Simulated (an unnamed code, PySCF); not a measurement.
Gas-phase reaction in SMILES: COB(Cl)OC [chloro(dimethoxy)borane] + 5 [H][H] (H2) -> B (BH3) + 2 C (CH4) + Cl (HCl) + 2 O (H2O)
Geometries: B3LYP-D3(BJ)/def2-TZVP minima from the unnamed code, one conformer each, not searched for the lowest. Frequencies are from the unnamed code or PySCF.

Quantity: energy of full hydrogenation (0 K, with B3LYP-D3(BJ) harmonic zero-point energies), in kJ/mol. Cores are frozen in the correlated levels unless marked. No spin-orbit coupling. No relativistic terms. CBS(X,Y): correlation extrapolated as X^-3; Hartree-Fock from the larger set.

Level to compare with: CCSD(T)/CBS(cc-pV(T+d)Z,cc-pV(Q+d)Z) (unnamed code), 129.0 kJ/mol. It is a level with limits of its own, and the differences hold the functionals' basis error too.

Rank these functionals by how close they come to CCSD(T)/CBS(cc-pV(T+d)Z,cc-pV(Q+d)Z), closest first: revPBE/def2-TZVPD (unnamed code); HSE06/def2-TZVPD (unnamed code); BLYP/def2-TZVPD (unnamed code).

BLYP/def2-TZVPD (GGA, 121.7 kJ/mol, difference -7.3), HSE06/def2-TZVPD (screened hybrid, 116.5 kJ/mol, difference -12.5), revPBE/def2-TZVPD (GGA, 111.4 kJ/mol, difference -17.6)
